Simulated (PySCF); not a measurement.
Geometry:
```csv
atom,x (Å),y (Å),z (Å)
F1,2.445,0.141,0.760
Si2,1.216,-0.001,-0.291
Cl3,2.079,-0.163,-2.154
C4,-0.116,-1.224,0.173
C5,-1.074,0.003,0.326
C6,-0.177,1.221,-0.075
H7,0.046,-1.797,1.098
H8,-0.414,-1.926,-0.619
H9,-1.442,0.099,1.357
H10,-1.954,-0.086,-0.327
H11,-0.507,1.746,-0.983
H12,-0.039,1.965,0.723
```

Geometry: PBE0-D3(BJ)/def2-SVP; GIAO shifts from PySCF, gas phase, non-relativistic, averaged over equivalent atoms.

At BHandHLYP/pcSseg-1 (146 basis functions, 15 s wall time on 1 thread of an Arm Neoverse V1, shared host):
| atoms | δ (ppm) |
| --- | --- |
| F1 | -107.9 |
| Si2 | 21.8 |
| Cl3 | 81.7 |
| C4/C6 | 27.3 |
| C5 | 11.8 |
| H10 | 1.89 |
| H7/H12 | 1.83 |
| H9 | 1.78 |
| H8/H11 | 1.68 |

References, each an isolated molecule treated in the same way: 19F (σ = 204.31 ppm) vs CFCl3; 29Si (σ = 358.43 ppm), 13C (σ = 183.98 ppm), 1H (σ = 31.44 ppm) vs TMS; HCl for 35Cl (σ = 941.73 ppm).

What do these become at mPW1PW91/pcSseg-1?

Results:


| atoms | δ at mPW1PW91/pcSseg-1 | change |
| --- | --- | --- |
| F1 | -119.5 | -11.6 |
| Si2 | 25.6 | +3.8 |
| Cl3 | 101.5 | +19.8 |
| C4/C6 | 29.0 | +1.7 |
| C5 | 12.8 | +1.0 |
| H10 | 1.92 | +0.03 |
| H7/H12 | 1.93 | +0.10 |
| H9 | 1.80 | +0.02 |
| H8/H11 | 1.80 | +0.12 |

References, each an isolated molecule treated in the same way: 19F (177.88 ppm) against CFCl3; TMS for 29Si (350.83 ppm) and 13C (183.54 ppm) and 1H (31.32 ppm); 35Cl (939.31 ppm) against HCl.

The largest change is at Cl3 (chlorine bonded to Si). Cost: 146 basis functions, 16 s wall time on 1 thread of an Arm Neoverse V1, shared host.

Unscaled 19F shifts against computed CFCl3 carry errors that often reach 10 to 50 ppm.
